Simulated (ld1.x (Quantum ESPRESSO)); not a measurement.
Cutoff test, Po, TM

```json
{
 "Element": "polonium (Po)",
 "Generator": "ld1.x (Quantum ESPRESSO) 7.5",
 "Type": "norm-conserving Troullier–Martins (Kleinman–Bylander form)",
 "Functional": "LDA (PZ)",
 "Relativity": "scalar-relativistic",
 "Frozen core": "[Xe] 4f14 5d10",
 "Valence charge": "6",
 "Reference configuration": "6s1.5 6p4.5",
 "Partial waves": "6p (bound): rc 2.50 bohr; 6s (bound): rc 1.50 bohr",
 "Local potential": "the s channel",
 "Core correction": "a·sin(br)/r model core inside 1.35 bohr"
}
```

The pseudo-atom Hamiltonian at the reference potential is diagonalised in spherical Bessel functions j_l(qr) that vanish at 20 bohr, with q² up to the cutoff. All-electron valence levels (Ry): 6p -0.4509, 6s -1.3009.

Question: How do the lowest levels (Ry) of each channel move with the cutoff, and are there ghosts?

Answer:

| cutoff (Ry) | p #1 | p #2 | s #1 | d #1 | d #2 | f #1 | f #2 | Σ f·Δε (mRy) |
| --- | --- | --- | --- | --- | --- | --- | --- | --- |
| 8 | -0.4348 | 0.0273 | -1.1576 | 0.0196 | 0.0873 | 0.1129 | 0.2349 | 287.4 |
| 12 | -0.4481 | 0.0266 | -1.1752 | 0.0184 | 0.0868 | 0.1129 | 0.2349 | 201.2 |
| 18 | -0.4502 | 0.0264 | -1.1997 | 0.0128 | 0.0849 | 0.1129 | 0.2349 | 155.1 |
| 25 | -0.4507 | 0.0264 | -1.2502 | 0.0099 | 0.0841 | 0.1129 | 0.2349 | 77.3 |
| 35 | -0.4509 | 0.0263 | -1.2901 | 0.0094 | 0.0839 | 0.1129 | 0.2349 | 16.3 |
| 50 | -0.4509 | 0.0263 | -1.2937 | 0.0082 | 0.0836 | 0.1129 | 0.2349 | 10.9 |
| 60 | -0.4509 | 0.0263 | -1.2973 | 0.0078 | 0.0835 | 0.1129 | 0.2349 | 5.4 |
| 80 | -0.4509 | 0.0263 | -1.2989 | 0.0077 | 0.0834 | 0.1129 | 0.2349 | 3.0 |
| 100 | -0.4509 | 0.0263 | -1.2998 | 0.0076 | 0.0834 | 0.1129 | 0.2349 | 1.7 |
| 120 | -0.4509 | 0.0263 | -1.3003 | 0.0075 | 0.0834 | 0.1129 | 0.2349 | 0.8 |
| 160 | -0.4509 | 0.0263 | -1.3007 | 0.0075 | 0.0834 | 0.1129 | 0.2349 | 0.3 |
| 400 | -0.4509 | 0.0263 | -1.3009 | 0.0075 | 0.0834 | 0.1129 | 0.2349 | 0.0 |

Result: no extra level below or beside the all-electron valence levels (p, s, d, f tested); 10 mRy is reached at 55 Ry and 1 mRy at 120 Ry.

Its largest configuration-test error is -328 meV.

Time and hardware: the run behind this took 3.3 s (wall time) on one thread (processor not recorded).
